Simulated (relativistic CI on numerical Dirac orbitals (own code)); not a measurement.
**Energy levels of Db37+**

These numbers are calculated, not measured: Dirac-Coulomb-Breit CI, KLI orbitals optimised for each configuration, a model potential for QED, unscaled Slater integrals (own radial code, finite nucleus).

Configurations in the expansion (outside the closed core [Kr] 4d10): 4f14 5s2 5p6, 4f14 5s2 5p5 5d, 4f14 5s2 5p5 5f, 4f14 5s 5p6 5d, 4f14 5s2 5p5 5g, 4f14 5s 5p6 5f, 4f14 5s2 5p5 6s, 4f14 5s 5p6 5g, 4f14 5s2 5p5 6p, 4f14 5s2 5p5 6d, 4f14 5s 5p6 6s, 4f13 5s2 5p6 5d, 4f14 5s2 5p5 6f, 4f14 5s 5p6 6p, 4f14 5p6 5d 5f, 4f14 5p6 5d2, 4f14 5p5 5d3, 4f14 5p5 5d2 5f, 4f14 5p5 5d2 5g, 4f14 5p5 5d2 6s, 4f14 5p6 5f2, 4f14 5p5 5d 5f2, 4f14 5p5 5f3, 4f14 5p5 5f2 5g, 4f14 5p5 5f2 6s, 4f14 5p6 5g2, 4f14 5p5 5d 5g2, 4f14 5p5 5f 5g2, 4f14 5p5 5g3, 4f14 5p5 5g2 6s. Double excitations out of closed p, d and f shells are left out; levels of such configurations are missing from the list, as are those of other unlisted configurations, and high levels can miss mixing partners. These lack a partner that the ground configuration has and come out too high: 4f14 5s2 5p5 6p, 4f14 5s2 5p5 6d, 4f13 5s2 5p6 5d, 4f14 5s2 5p5 6f.

```
No.    Configuration  Term  J   E (eV)    %       jj configuration (%)
  1     4f14 5s2 5p6    1S  0    0.000  100               closed (100)
  2  4f14 5s2 5p5 5d   3P°  0  138.118  100        5p3/2^3 5d3/2 (100)
  3  4f14 5s2 5p5 5d   3P°  1  142.473   68         5p3/2^3 5d3/2 (96)
  4  4f14 5s2 5p5 5d   3F°  3  144.268   56        5p3/2^3 5d3/2 (100)
  5  4f14 5s2 5p5 5d   3D°  2  145.332   54        5p3/2^3 5d3/2 (100)
  6  4f14 5s2 5p5 5d   3F°  4  169.450  100        5p3/2^3 5d5/2 (100)
  7  4f14 5s2 5p5 5d   1D°  2  171.519   47        5p3/2^3 5d5/2 (100)
  8  4f14 5s2 5p5 5d   3D°  3  175.744   70        5p3/2^3 5d5/2 (100)
  9  4f14 5s2 5p5 5d   1P°  1  190.562   55         5p3/2^3 5d5/2 (95)
 10  4f14 5s2 5p5 5d   3F°  2  308.056   73  5p1/2 5p3/2^4 5d3/2 (100)
 11  4f14 5s2 5p5 5d   1P°  1  322.506   44   5p1/2 5p3/2^4 5d3/2 (99)
 12  4f14 5s2 5p5 5d   3P°  2  337.012   46  5p1/2 5p3/2^4 5d5/2 (100)
 13  4f14 5s2 5p5 5d   3F°  3  338.752   43  5p1/2 5p3/2^4 5d5/2 (100)
 14  4f14 5s2 5p5 5f    3D  1  351.437   96         5p3/2^3 5f5/2 (96)
 15  4f14 5s2 5p5 5f    3D  2  355.903   68         5p3/2^3 5f5/2 (82)
 16  4f14 5s2 5p5 5f    3G  4  357.675   56        5p3/2^3 5f5/2 (100)
 17  4f14 5s2 5p5 5f    3F  3  359.757   55         5p3/2^3 5f5/2 (97)
 18  4f14 5s2 5p5 5f    3G  5  362.861  100        5p3/2^3 5f7/2 (100)
 19  4f14 5s2 5p5 5f    1F  3  364.808   50         5p3/2^3 5f7/2 (97)
 20  4f14 5s2 5p5 5f    3F  4  368.224   69        5p3/2^3 5f7/2 (100)
 21  4f14 5s2 5p5 5f    1D  2  371.193   63         5p3/2^3 5f7/2 (83)
 22   4f14 5s 5p6 5d    3D  1  416.801   96              5s 5d3/2 (96)
 23   4f14 5s 5p6 5d    3D  2  418.415   68              5s 5d3/2 (96)
 24  4f14 5s2 5p5 6s   3P°  2  419.205  100           5p3/2^3 6s (100)
 25  4f14 5s2 5p5 6s   1P°  1  421.150   66           5p3/2^3 6s (100)
 26   4f14 5s 5p6 5d    3D  3  442.816   98              5s 5d5/2 (98)
 27   4f14 5s 5p6 5d    1D  2  448.634   71              5s 5d5/2 (98)
 28  4f14 5s2 5p5 6p    3P  1  466.952   49        5p3/2^3 6p1/2 (100)
 29  4f14 5s2 5p5 6p    3D  2  467.855   50        5p3/2^3 6p1/2 (100)
 30  4f14 5s2 5p5 5f    3G  3  523.012   72  5p1/2 5p3/2^4 5f5/2 (100)
 31  4f14 5s2 5p5 5f    3F  2  528.423   44   5p1/2 5p3/2^4 5f5/2 (99)
 32  4f14 5s2 5p5 5f    3D  3  531.554   52   5p1/2 5p3/2^4 5f7/2 (99)
 33  4f14 5s2 5p5 5f    3G  4  531.681   40  5p1/2 5p3/2^4 5f7/2 (100)
 34  4f14 5s2 5p5 5g   3F°  2  535.406   99         5p3/2^3 5g7/2 (99)
 35  4f14 5s2 5p5 5g   3F°  3  537.935   76         5p3/2^3 5g7/2 (50)
 36  4f14 5s2 5p5 5g   3H°  6  538.760  100        5p3/2^3 5g9/2 (100)
 37  4f14 5s2 5p5 5g   3H°  5  539.317   56        5p3/2^3 5g7/2 (100)
 38  4f14 5s2 5p5 6p    1P  1  540.169   55        5p3/2^3 6p3/2 (100)
 39  4f14 5s2 5p5 6p    3D  3  540.339  100        5p3/2^3 6p3/2 (100)
 40  4f14 5s2 5p5 5g   3F°  4  541.129   43         5p3/2^3 5g9/2 (86)
 41  4f14 5s2 5p5 5g   1G°  4  542.430   49         5p3/2^3 5g7/2 (87)
 42  4f14 5s2 5p5 6p    3P  2  542.923   67        5p3/2^3 6p3/2 (100)
 43  4f14 5s2 5p5 5g   3G°  5  543.798   69        5p3/2^3 5g9/2 (100)
 44  4f14 5s2 5p5 5g   1F°  3  544.360   58         5p3/2^3 5g9/2 (51)
 45  4f14 5s2 5p5 6p    1S  0  547.891   63        5p3/2^3 6p3/2 (100)
```

Energies count from the lowest computed level; ° marks odd parity. Filled j subshells are mostly left out of the jj labels.

The mean weight of the leading LS term, summed over parents, in these 45 levels is 68 %, and that of the leading jj configuration (from the same eigenvectors) 96 %, so jj coupling describes them better and the LS labels are nominal.

At this charge energies of transitions that change n are usually good to better than 1 %, and those within a shell (Δn = 0) to a few per cent.

LS names give the leading component of a level, which can be under half, so a name can repeat, a term be missing and a line seem to break the LS rules.

Cost: the run behind this needed 6.7 s of wall time on one thread of Arm Neoverse V2. The host was shared with other jobs, which can slow a run.
